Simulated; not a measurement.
Ra67+, 21 electrons, occupied as [Ar] 3d3.

All-electron calculation, non-relativistic Kohn-Sham, LB94 model potential, spin-polarised, spherical densities, point nucleus; open shells are filled with parallel spins first (spin-orbit coupling, left out, can overturn this in heavy ions); relativity is left out, which matters for an element this heavy. Program: a radial shooting solver on a logarithmic mesh with Libxc functionals.

Energy parts (eV):
part                   energy
kinetic             497581.48
electron-nucleus  -1045380.46
Hartree              56342.17
(The LB94 potential has no energy functional, so no total or exchange-correlation energy is given.)

Orbitals (lengths in bohr, moments of r in powers of bohr; <r^-3> diverges for s and p1/2):
orbital	occ.	eigenvalue (eV)	<r>	<r^4>	<r^-3>
1s up	1	-96876.34	0.01718	3.906e-07	-
1s down	1	-96877.13	0.01718	3.906e-07	-
2s up	1	-20724.86	0.07147	0.00005921	-
2s down	1	-20722.06	0.07142	0.00005901	-
2p up	3	-20235.91	0.06028	0.00003665	24870
2p down	3	-20235.88	0.06024	0.00003653	24890
3s up	1	-8272.219	0.1704	0.001574	-
3s down	1	-8249.697	0.1706	0.001582	-
3p up	3	-8066.079	0.1607	0.001330	6320
3p down	3	-8041.779	0.1609	0.001337	6297
3d up	3	-7726.249	0.1379	0.0007917	1160
3d down	0	-7702.820	0.1379	0.0007938	1163

The highest occupied level is 3d up at -7726.2 eV. For comparison, the ionisation energy in NIST's Atomic Spectra Database is 7890 eV (theoretical). In exact Kohn-Sham theory the highest level is minus the ionisation energy, but local and semilocal functionals leave it too shallow, through self-interaction and a potential that decays too fast; potentials with the right tail come closer. Spin moment in Bohr magnetons: 3. Summed over all electrons, <r^2> = 0.3493 bohr^2, which gives a Langevin (diamagnetic) susceptibility term of -0.277 x 10^-6 cm^3/mol. The electron density at the nucleus is 4.899e+05 e/bohr^3. The density falls to 0.001 e/bohr^3 at r = 0.52 bohr.

Time and hardware: the calculation behind this needed 0.18 s on one thread (processor not recorded).
